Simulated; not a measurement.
Input (RI-MP2/cc-pVTZ):
A basis named .json is the Basis Set Exchange file of that set.

Input:
```yaml
crystal:
  periodic: [false, false, false]
  atoms:
    - {symbol: C, position_ang: [-2.10029410, 0.93471957, 0.71740957]}
    - {symbol: C, position_ang: [-0.97293424, -0.09355503, 0.62843438]}
    - {symbol: C, position_ang: [-1.45303827, -1.38813702, -0.02964645]}
    - {symbol: C, position_ang: [0.22073271, 0.53748080, -0.13170209]}
    - {symbol: C, position_ang: [1.39460887, -0.38892293, -0.15382920]}
    - {symbol: O, position_ang: [2.55988524, 0.35029579, -0.90511020]}
    - {symbol: H, position_ang: [-2.47301529, 1.19170081, -0.27656126]}
    - {symbol: H, position_ang: [-1.77247271, 1.85290218, 1.20726320]}
    - {symbol: H, position_ang: [-2.93375491, 0.52955926, 1.29068653]}
    - {symbol: H, position_ang: [-0.63657070, -0.31978244, 1.64584677]}
    - {symbol: H, position_ang: [-2.33448794, -1.76535175, 0.48795424]}
    - {symbol: H, position_ang: [-1.73201159, -1.21722637, -1.07234679]}
    - {symbol: H, position_ang: [-0.70535993, -2.18380423, -0.00123284]}
    - {symbol: H, position_ang: [-0.08545140, 0.77574463, -1.15294460]}
    - {symbol: H, position_ang: [0.49543253, 1.46937545, 0.37394701]}
    - {symbol: H, position_ang: [1.80219480, -0.62895454, 0.82537808]}
    - {symbol: H, position_ang: [1.27239518, -1.27089580, -0.77325860]}
    - {symbol: H, position_ang: [3.41592124, -0.11692575, -0.89191872]}
    - {symbol: H, position_ang: [2.67364887, 1.27177981, -0.60592852]}
basis:
  gaussian:
    orbitals: cc-pVTZ
    fitting: {mean_field: def2-universal-jkfit, correlation: cc-pVTZ-RIFIT.json}
total_charge: 1
magnetization: {spin_polarized: false}
correlation: {method: mp2, electrons: outside_noble_gas}
```

Output:

```
Functional definition: HF
integrals: 0.57 GiB planned
686 factors; integrals over basis functions are off by at most 9.3e-1 eV
0.77 GiB of device memory are held for the factors and their scratch space
mean field: 1.40 GiB planned
mean field evaluation 1: about -7383.2198 eV, gradient 5.5e1 eV
mean field evaluation 2: about -7389.2702 eV, gradient 2.5e1 eV
mean field evaluation 4: about -7390.7382 eV, gradient 1.2e0 eV
mean field -7390.74284354 eV, -271.6047898748 hartree, gradient 9.1e-7 eV, S^2 0.000000; 0 other end points of the search recorded, 0 dependent functions left out
6 core orbitals not correlated
876 factors; their error is unknown
reference -7390.74284354 eV, -271.6047898748 hartree; 19, 19 occupied and 337, 337 virtual orbitals, 876 factors
second order -30.45308555 eV of doubles, -0.00000000 eV of singles
Total energy: -7421.19592910 eV, -272.7239201270 hartree
```

It need not be the lowest isomer of its formula.
